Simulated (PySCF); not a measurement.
# Vertical excitation energies

C6H7OP.
SMILES: `O=C=PC1=CCCC1`

Level of theory: TDDFT wB97X-D/def2-SVPD, vertical, gas phase, core orbitals frozen in the response in PySCF 2.14.0, density-fitted response routines. One conformer (not necessarily the lowest) at the GFN2-xTB geometry, without solvent, vibrations or thermal averaging.

| state | E (eV) | ν̃ (cm⁻¹) | f | \|μ\| (D) | main configurations (H = HOMO, L = LUMO) |
| --- | --- | --- | --- | --- | --- |
| S1 | 2.65 | 21380 | 0.0007 | 0.26 | H→L (94%) |
| S2 | 4.82 | 38910 | 0.074 | 2.01 | H→L+1 (60%), H-2→L (35%) |
| S3 | 5.49 | 44240 | 0.0007 | 0.18 | H-1→L (88%) |
| S4 | 5.99 | 48290 | 0.359 | 3.98 | H→L+3 (52%), H→L+1 (18%), H-2→L (13%) |
| S5 | 6.13 | 49410 | 0.025 | 1.04 | H→L+2 (57%), H→L+4 (23%), H→L+3 (10%) |
| S6 | 6.27 | 50590 | 0.015 | 0.79 | H→L+6 (27%), H→L+5 (22%), H→L+4 (21%) |
| S7 | 6.41 | 51680 | 0.181 | 2.73 | H-2→L (26%), H→L+3 (24%), H-1→L+1 (23%) |
| S8 | 6.50 | 52400 | 0.031 | 1.13 | H-2→L+1 (90%) |

Triplets, Tamm–Dancoff:

```
state  E (eV)  λ (nm)  main configurations (H = HOMO, L = LUMO)
   T1    2.36   526.1                                 H→L (92%)
   T2    3.26   379.9                               H→L+1 (92%)
   T3    4.33   286.2   H→L+3 (49%), H-1→L+1 (24%), H→L+2 (12%)
```

The lowest singlet lies at 2.65 eV (468 nm, visible) and is very weak; its leading configuration is HOMO→LUMO (94%). The strongest level in the table is S4 at 5.99 eV (207 nm, f = 0.359). Löwdin shares by element: HOMO carbon 48% or more, phosphorus 29% (atoms not listed hold the other 23%); LUMO carbon 46% or more, oxygen 28%, phosphorus 22%. Of the 8 states listed, 6 reach f = 0.01 and none stays under 0.0005. The listed states span 3.85 eV, and the widest gap between neighbours is 2.17 eV (S1 to S2). Orbital energies (eV): HOMO-3 -11.93, HOMO-2 -10.32, HOMO-1 -9.99, HOMO -7.91, LUMO -0.06, LUMO+1 1.05, LUMO+2 2.27. S1 lies in the visible range (380 to 750 nm), at 468 nm, f = 0.0007; light of that wavelength is blue, and its complementary colour is yellow; a Tamm–Dancoff triplet lies at 526 nm, without intensity as long as spin–orbit coupling is left out. Singlets were solved by full linear response, triplets in the Tamm–Dancoff approximation.

The TDDFT wB97X-D/def2-SVPD run behind this (15 atoms in its input) took 1.7 min (wall time) on one thread (processor not recorded).
